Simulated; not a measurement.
The numbers below are computed, except where a source is named.
Task: Mean orbital radii <r> (bohr) of the dubnium ion Db+, [Rn] 5f14 6d2 7s2, of relativity; Dirac values are averaged over j with weights 2j + 1. Spin-unpolarised spherical Kohn-Sham, PBE, point nucleus unless stated (finite: rms radius 5.9599 fm), a radial shooting solver on a logarithmic mesh with Libxc functionals. A level marked "c x" has the speed of light scaled by that factor and shares open shells by 2j + 1; other Dirac levels either fill j = l - 1/2 first or share by 2j + 1.

shell       non-rel.
4p            0.3053
4d            0.2974
4f            0.2769
5s            0.6137
5p            0.6321
5d            0.6796
6s             1.362
5f            0.8459
6p             1.510
6d             2.130
7s             3.504
7p (empty)     4.228

Give the values at the level "Dirac, low j first".

Result: 
shell       Dirac, low j first  change of magnitude (%)
4p                      0.2801                    -8.24
4d                      0.2929                    -1.49
4f                      0.2812                    +1.54
5s                      0.5151                   -16.07
5p                      0.5841                    -7.60
5d                      0.6764                    -0.48
6s                       1.110                   -18.44
5f                      0.9034                    +6.80
6p                       1.397                    -7.47
6d                       2.319                    +8.89
7s                       2.913                   -16.86
7p (empty)               4.094                    -3.17

Time and hardware: of two timed runs behind this, the shorter needed 0.18 s of wall time and the longer 0.28 s, on one thread (processor not recorded).
